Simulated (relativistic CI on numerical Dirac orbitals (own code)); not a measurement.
## Slater and spin-orbit integrals, Hs46+

Method of calculation: Dirac-Coulomb-Breit CI, separate exchange-only KLI orbitals for each configuration, a model potential for QED, unscaled Slater integrals (own radial code, finite nucleus).

Slater integrals F^k, G^k are unscaled and averaged over j, outside the closed core [Kr] 4d10; ζ comes from projecting the Hamiltonian with its Breit term on Σ l·s of the shell.

- 4f14.5s.5p: G^1(5s,5p) = 263620, ζ(5p) = 1.1622e+06 cm⁻¹; <r>(5s) = 0.4493, <r^2>(5s) = 0.2255, <r>(5p) = 0.489, <r^2>(5p) = 0.2686 (bohr units).
- 4f14.5s.5d: G^2(5s,5d) = 183720, ζ(5d) = 121420 cm⁻¹; <r>(5s) = 0.4492, <r^2>(5s) = 0.2255, <r>(5d) = 0.5223, <r^2>(5d) = 0.3076 (bohr units).
- 4f14.5s.5f: G^3(5s,5f) = 146210, ζ(5f) = 23823 cm⁻¹; <r>(5s) = 0.4492, <r^2>(5s) = 0.2255, <r>(5f) = 0.5344, <r^2>(5f) = 0.3246 (bohr units).

Averages of the first 10 configurations, taken without configuration mixing, which lowers the lowest level and can move excited configurations by several eV; other configurations of the list can lie among them:

```tsv
Configuration	Parity	States	Average energy above the lowest level (eV)
4f14.5s2	even	1	1.1
4f14.5s.5p	odd	12	243.5
4f14.5s.5d	even	20	498.2
4f14.5s.5f	odd	28	711.6
4f14.5s.5g	even	36	899.0
4f14.5p.5d	odd	60	746.0
4f13.5s2.5p	even	84	598.0
4f14.5p2	even	15	495.1
4f13.5p3	even	280	1102.2
4f14.5d2	even	45	999.7
```

Cost: the run behind this took 1.8 s on one thread of Intel Xeon 6975P-C (Granite Rapids). The host was shared, so the time is rough.
